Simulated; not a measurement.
def2 core potentials replace the inner electrons of Sn. The geometry has C4v symmetry (within 0.05 Å) and had no frequency check at the DFT level, so a distortion to lower symmetry isn't ruled out.

Species: tin(II) phthalocyanine (charge 0, multiplicity 1).

The numbers are results of PBE-D3(BJ)/def2-SVP, not measurements. No frequencies were computed at this level.

Input:
```yaml
crystal:
  periodic: [false, false, false]
  atoms:
    - { symbol: Sn, position_ang: [-0.000294, -0.000497, 1.59] }
    - { symbol: N, position_ang: [1.988702, -0.00051, 0.483693] }
    - { symbol: N, position_ang: [2.363913, 2.362888, 0.281188] }
    - { symbol: C, position_ang: [2.753807, 1.109586, 0.311788] }
    - { symbol: C, position_ang: [2.753295, -1.110814, 0.311492] }
    - { symbol: C, position_ang: [4.125604, 0.702779, 0.082984] }
    - { symbol: C, position_ang: [4.125297, -0.704621, 0.082587] }
    - { symbol: C, position_ang: [5.297707, 1.415572, -0.112321] }
    - { symbol: C, position_ang: [5.297192, -1.417628, -0.113116] }
    - { symbol: C, position_ang: [6.466603, 0.695666, -0.288624] }
    - { symbol: C, position_ang: [6.466295, -0.698134, -0.289221] }
    - { symbol: H, position_ang: [5.287713, 2.493972, -0.115623] }
    - { symbol: H, position_ang: [5.286787, -2.496028, -0.116414] }
    - { symbol: H, position_ang: [7.400205, 1.220861, -0.428628] }
    - { symbol: H, position_ang: [7.399792, -1.223439, -0.429224] }
    - { symbol: N, position_ang: [0.000312, 1.988801, 0.483797] }
    - { symbol: N, position_ang: [-2.362987, 2.363813, 0.280604] }
    - { symbol: C, position_ang: [-1.109684, 2.753506, 0.310199] }
    - { symbol: C, position_ang: [1.110715, 2.752995, 0.310391] }
    - { symbol: C, position_ang: [-0.702878, 4.124904, 0.078495] }
    - { symbol: C, position_ang: [0.704522, 4.124596, 0.07859] }
    - { symbol: C, position_ang: [-1.415673, 5.296407, -0.120004] }
    - { symbol: C, position_ang: [1.417627, 5.295992, -0.119914] }
    - { symbol: C, position_ang: [-0.695767, 6.464803, -0.299309] }
    - { symbol: C, position_ang: [0.698133, 6.464596, -0.299314] }
    - { symbol: H, position_ang: [-2.493973, 5.286513, -0.123401] }
    - { symbol: H, position_ang: [2.496027, 5.285587, -0.123218] }
    - { symbol: H, position_ang: [-1.220763, 7.398106, -0.441909] }
    - { symbol: H, position_ang: [1.223437, 7.397693, -0.441917] }
    - { symbol: N, position_ang: [-1.988998, 0.000311, 0.483307] }
    - { symbol: N, position_ang: [-2.364111, -2.362987, 0.279812] }
    - { symbol: C, position_ang: [-2.753905, -1.109685, 0.310612] }
    - { symbol: C, position_ang: [-2.753393, 1.110715, 0.310908] }
    - { symbol: C, position_ang: [-4.125603, -0.702878, 0.080816] }
    - { symbol: C, position_ang: [-4.125296, 0.704522, 0.080913] }
    - { symbol: C, position_ang: [-5.297708, -1.415372, -0.115779] }
    - { symbol: C, position_ang: [-5.296793, 1.417828, -0.115884] }
    - { symbol: C, position_ang: [-6.466205, -0.695367, -0.293276] }
    - { symbol: C, position_ang: [-6.465797, 0.698533, -0.293379] }
    - { symbol: H, position_ang: [-5.287813, -2.493773, -0.119277] }
    - { symbol: H, position_ang: [-5.286387, 2.496227, -0.118886] }
    - { symbol: H, position_ang: [-7.399908, -1.220162, -0.434472] }
    - { symbol: H, position_ang: [-7.399095, 1.224038, -0.434276] }
    - { symbol: N, position_ang: [-0.000509, -1.988999, 0.483003] }
    - { symbol: N, position_ang: [2.362989, -2.364012, 0.280696] }
    - { symbol: C, position_ang: [1.109587, -2.753705, 0.309501] }
    - { symbol: C, position_ang: [-1.110813, -2.753194, 0.309109] }
    - { symbol: C, position_ang: [0.702879, -4.124904, 0.077205] }
    - { symbol: C, position_ang: [-0.704621, -4.124696, 0.07721] }
    - { symbol: C, position_ang: [1.415572, -5.296508, -0.121396] }
    - { symbol: C, position_ang: [-1.417728, -5.295993, -0.121386] }
    - { symbol: C, position_ang: [0.695565, -6.464904, -0.300791] }
    - { symbol: C, position_ang: [-0.698235, -6.464697, -0.300886] }
    - { symbol: H, position_ang: [2.493872, -5.286613, -0.124399] }
    - { symbol: H, position_ang: [-2.496028, -5.285587, -0.125182] }
    - { symbol: H, position_ang: [1.22066, -7.398207, -0.443391] }
    - { symbol: H, position_ang: [-1.22364, -7.397694, -0.443783] }
basis:
  gaussian: { orbitals: def2-svp }
hamiltonian:
  xc: pbe
  dispersion: d3bj
relax:
  max_steps: 150
  f_tol: 0.02
scf:
  lower_state_search: light
```

Output:

```
Functional definition: PBE
7651 factors; their error is unknown
mean field evaluation 1: about -51041.5929 eV, gradient 1.5e2 eV
mean field evaluation 2: about -50544.8592 eV, gradient 3.9e2 eV
mean field evaluation 4: about -51104.9670 eV, gradient 5.6e1 eV
mean field evaluation 8: about -51112.7077 eV, gradient 4.9e0 eV
mean field evaluation 16: about -51112.2161 eV, gradient 2.1e-1 eV
mean field -51112.21615935 eV, -1878.3392987516 hartree, gradient 4.0e-5 eV, S^2 0.000000; 0 other end points of the search recorded, 0 dependent functions left out
reference -51112.21624135 eV, -1878.3393017651 hartree; 143, 143 occupied and 523, 523 virtual orbitals, 7651 factors
relax step   1: F+E_penalty+E_count = -51114.87694029 eV  Δ(F+E_penalty+E_count) = +0.000e0 eV  max|allowed force component| = 9.127e-1 eV/Å  Δτ_max = 0.0000 Å  (45 SCF iters, accepted)
these checks for a lower state are left out or cut short: starts, cluster_reference, orbital_swaps, neighbouring_geometries, increment
7651 factors; their error is unknown
mean field evaluation 32: about -51113.3230 eV, gradient 1.2e-1 eV
mean field -51112.75364861 eV, -1878.3590511178 hartree, gradient 1.1e-5 eV, S^2 0.000000; 0 other end points of the search recorded, 0 dependent functions left out
reference -51112.75373214 eV, -1878.3590541874 hartree; 143, 143 occupied and 523, 523 virtual orbitals, 7651 factors
relax step   2: F+E_penalty+E_count = -51115.40514811 eV  Δ(F+E_penalty+E_count) = -5.282e-1 eV  max|allowed force component| = 4.516e-1 eV/Å  Δτ_max = 0.0745 Å  (39 SCF iters, accepted)
these checks for a lower state are left out or cut short: starts, cluster_reference, orbital_swaps, neighbouring_geometries, increment
7651 factors; their error is unknown
mean field -51112.80427856 eV, -1878.3609117341 hartree, gradient 2.6e-5 eV, S^2 0.000000; 0 other end points of the search recorded, 0 dependent functions left out
reference -51112.80436264 eV, -1878.3609148239 hartree; 143, 143 occupied and 523, 523 virtual orbitals, 7651 factors
relax step   3: F+E_penalty+E_count = -51115.45227955 eV  Δ(F+E_penalty+E_count) = -4.713e-2 eV  max|allowed force component| = 2.146e-1 eV/Å  Δτ_max = 0.0407 Å  (39 SCF iters, accepted)
these checks for a lower state are left out or cut short: starts, cluster_reference, orbital_swaps, neighbouring_geometries, increment
7651 factors; their error is unknown
mean field -51112.80719500 eV, -1878.3610189113 hartree, gradient 2.2e-5 eV, S^2 0.000000; 0 other end points of the search recorded, 0 dependent functions left out
reference -51112.80727911 eV, -1878.3610220020 hartree; 143, 143 occupied and 523, 523 virtual orbitals, 7651 factors
relax step   4: F+E_penalty+E_count = -51115.45575121 eV  Δ(F+E_penalty+E_count) = -3.472e-3 eV  max|allowed force component| = 3.016e-2 eV/Å  Δτ_max = 0.0198 Å  (38 SCF iters, accepted)
these checks for a lower state are left out or cut short: starts, cluster_reference, orbital_swaps, neighbouring_geometries, increment
7651 factors; their error is unknown
mean field -51112.80704496 eV, -1878.3610133973 hartree, gradient 2.6e-5 eV, S^2 0.000000; 0 other end points of the search recorded, 0 dependent functions left out
reference -51112.80712906 eV, -1878.3610164879 hartree; 143, 143 occupied and 523, 523 virtual orbitals, 7651 factors
relax step   5: F+E_penalty+E_count = -51115.45607954 eV  Δ(F+E_penalty+E_count) = -3.283e-4 eV  max|allowed force component| = 1.627e-2 eV/Å  Δτ_max = 0.0097 Å  (39 SCF iters, accepted)
7651 factors; their error is unknown
mean field evaluation 64: about -51112.8070 eV, gradient 2.5e-5 eV
mean field evaluation 96: about -51109.4812 eV, gradient 1.2e1 eV
mean field -51112.80704496 eV, -1878.3610133973 hartree, gradient 2.6e-5 eV, S^2 0.000000; 1 other end points of the search recorded, 0 dependent functions left out
reference -51112.80712906 eV, -1878.3610164879 hartree; 143, 143 occupied and 523, 523 virtual orbitals, 7651 factors
Total energy: -51115.45616364 eV, -1878.4583667131 hartree
Atom 0 at    -0.000473    -0.000233     1.636639 Å, force     0.000088     0.000077     0.000409 eV/Å
Atom 1 at     2.009100    -0.000567     0.492529 Å, force    -0.016258     0.000347     0.002935 eV/Å
Atom 2 at     2.399333     2.398346     0.320301 Å, force    -0.015249    -0.015353    -0.000653 eV/Å
Atom 3 at     2.792110     1.124754     0.337916 Å, force     0.012880     0.002185    -0.001425 eV/Å
Atom 4 at     2.791733    -1.126105     0.337518 Å, force     0.012678    -0.002092    -0.001152 eV/Å
Atom 5 at     4.178608     0.708485     0.111239 Å, force     0.000334     0.003898     0.000554 eV/Å
Atom 6 at     4.178371    -0.710203     0.110983 Å, force     0.000667    -0.003949     0.001073 eV/Å
Atom 7 at     5.357701     1.433762    -0.111655 Å, force    -0.002057    -0.001458     0.000949 eV/Å
Atom 8 at     5.357253    -1.435755    -0.112136 Å, force    -0.002045     0.001567     0.000634 eV/Å
Atom 9 at     6.539862     0.706488    -0.317447 Å, force     0.002192    -0.008221    -0.000548 eV/Å
Atom 10 at     6.539630    -0.708773    -0.317752 Å, force     0.002031     0.008139    -0.000217 eV/Å
Atom 11 at     5.340860     2.533370    -0.119714 Å, force     0.001048    -0.002274     0.000699 eV/Å
Atom 12 at     5.340102    -2.535349    -0.120462 Å, force     0.001001     0.002014     0.000278 eV/Å
Atom 13 at     7.486224     1.242883    -0.484689 Å, force     0.001493     0.000140    -0.002032 eV/Å
Atom 14 at     7.485785    -1.245407    -0.485391 Å, force     0.001607    -0.000145    -0.001465 eV/Å
Atom 15 at     0.000174     2.009202     0.492188 Å, force     0.000431    -0.016274     0.002811 eV/Å
Atom 16 at    -2.398683     2.399482     0.318816 Å, force     0.015459    -0.015359    -0.000282 eV/Å
Atom 17 at    -1.125022     2.792093     0.335996 Å, force    -0.002123     0.012748    -0.001206 eV/Å
Atom 18 at     1.125847     2.791532     0.336666 Å, force     0.002177     0.012832    -0.001191 eV/Å
Atom 19 at    -0.708499     4.178185     0.107256 Å, force    -0.003993     0.000634     0.000693 eV/Å
Atom 20 at     0.710184     4.177819     0.107636 Å, force     0.003857     0.000378     0.000825 eV/Å
Atom 21 at    -1.433518     5.356963    -0.118129 Å, force     0.001497    -0.001968     0.000762 eV/Å
Atom 22 at     1.435993     5.356175    -0.117417 Å, force    -0.001603    -0.002057     0.000851 eV/Å
Atom 23 at    -0.706013     6.538629    -0.325973 Å, force     0.008061     0.001898    -0.000264 eV/Å
Atom 24 at     0.709244     6.538237    -0.325632 Å, force    -0.008064     0.002210    -0.000368 eV/Å
Atom 25 at    -2.533116     5.340266    -0.126580 Å, force     0.001930     0.000992     0.000442 eV/Å
Atom 26 at     2.535592     5.338830    -0.125352 Å, force    -0.002223     0.001059     0.000566 eV/Å
Atom 27 at    -1.242226     7.484693    -0.495458 Å, force    -0.000165     0.001590    -0.001635 eV/Å
Atom 28 at     1.246053     7.484009    -0.494868 Å, force     0.000204     0.001557    -0.001647 eV/Å
Atom 29 at    -2.009414     0.000448     0.491459 Å, force     0.016262    -0.000406     0.002800 eV/Å
Atom 30 at    -2.399522    -2.398417     0.318271 Å, force     0.015250     0.015079    -0.000429 eV/Å
Atom 31 at    -2.792323    -1.124836     0.336040 Å, force    -0.012817    -0.002151    -0.001340 eV/Å
Atom 32 at    -2.791948     1.126032     0.336290 Å, force    -0.012724     0.001969    -0.001260 eV/Å
Atom 33 at    -4.178689    -0.708504     0.108657 Å, force    -0.000289    -0.003865     0.000664 eV/Å
Atom 34 at    -4.178453     0.710186     0.108815 Å, force    -0.000620     0.003962     0.000791 eV/Å
Atom 35 at    -5.357640    -1.433714    -0.115208 Å, force     0.002001     0.001597     0.000793 eV/Å
Atom 36 at    -5.357194     1.435794    -0.114863 Å, force     0.001966    -0.001540     0.000715 eV/Å
Atom 37 at    -6.539659    -0.706379    -0.321622 Å, force    -0.002118     0.007912    -0.000405 eV/Å
Atom 38 at    -6.539439     0.708874    -0.321463 Å, force    -0.001921    -0.007894    -0.000308 eV/Å
Atom 39 at    -5.340802    -2.533317    -0.123531 Å, force    -0.001014     0.002176     0.000525 eV/Å
Atom 40 at    -5.340040     2.535386    -0.122889 Å, force    -0.000999    -0.001894     0.000388 eV/Å
Atom 41 at    -7.485892    -1.242719    -0.489766 Å, force    -0.001518    -0.000204    -0.001762 eV/Å
Atom 42 at    -7.485494     1.245556    -0.489519 Å, force    -0.001539     0.000158    -0.001634 eV/Å
Atom 43 at    -0.000467    -2.009325     0.491610 Å, force    -0.000359     0.016247     0.002775 eV/Å
Atom 44 at     2.398490    -2.399554     0.319499 Å, force    -0.015426     0.015505    -0.000566 eV/Å
Atom 45 at     1.124819    -2.792166     0.335830 Å, force     0.002170    -0.012722    -0.001216 eV/Å
Atom 46 at    -1.126049    -2.791623     0.335273 Å, force    -0.002229    -0.012780    -0.001137 eV/Å
Atom 47 at     0.708445    -4.178196     0.106475 Å, force     0.003911    -0.000511     0.000919 eV/Å
Atom 48 at    -0.710238    -4.177857     0.106161 Å, force    -0.004016    -0.000446     0.000623 eV/Å
Atom 49 at     1.433615    -5.356891    -0.118869 Å, force    -0.001504     0.002054     0.000821 eV/Å
Atom 50 at    -1.435898    -5.356190    -0.119494 Å, force     0.001473     0.002097     0.000788 eV/Å
Atom 51 at     0.706244    -6.538524    -0.327344 Å, force    -0.008237    -0.002073    -0.000313 eV/Å
Atom 52 at    -0.709017    -6.538180    -0.327644 Å, force     0.008248    -0.002197    -0.000361 eV/Å
Atom 53 at     2.533218    -5.340150    -0.126811 Å, force    -0.002017    -0.000996     0.000497 eV/Å
Atom 54 at    -2.535495    -5.338893    -0.127924 Å, force     0.002233    -0.001020     0.000516 eV/Å
Atom 55 at     1.242569    -7.484528    -0.496819 Å, force     0.000133    -0.001588    -0.001630 eV/Å
Atom 56 at    -1.245726    -7.483926    -0.497340 Å, force    -0.000153    -0.001582    -0.001652 eV/Å
Dipole moment:     0.000031     0.000005    -0.084855 e Å
```

Cost: roughly 22 core-minutes.
